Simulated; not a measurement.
Species: the selenium ion Se4+. Configuration: [Ar] 3d10 4s2.

All-electron calculation, scalar-relativistic Kohn-Sham, LDA (Slater exchange, Perdew-Wang correlation), spin-polarised, spherical densities, point nucleus. Program: a radial shooting solver on a logarithmic mesh with Libxc functionals.

Energy parts (eV):
part                       energy
total                  -65931.023
kinetic                 67258.996
electron-nucleus      -157492.327
Hartree                 26564.638
exchange-correlation    -2262.330

Orbitals (lengths in bohr, moments of r in powers of bohr):
orbital  occ.  eigenvalue (eV)      <r>       <r^4>
1s          2        -12536.65  0.04414  0.00001771
2s          2        -1656.754   0.1962    0.003565
2p          6        -1465.090   0.1712    0.002587
3s          2        -264.1825   0.5746      0.2306
3p          6        -204.1851   0.5892      0.2823
3d         10        -104.6600   0.6239      0.5088
4s          2         -62.1916    1.585       11.93

The highest occupied level is 4s at -62.192 eV. For comparison, the ionisation energy in NIST's Atomic Spectra Database is 68.3 eV (semi-empirical). In exact Kohn-Sham theory the highest level is minus the ionisation energy, but local and semilocal functionals leave it too shallow, through self-interaction and a potential that decays too fast; potentials with the right tail come closer.

The calculation behind this took 0.18 s (wall time) on one thread (processor not recorded).
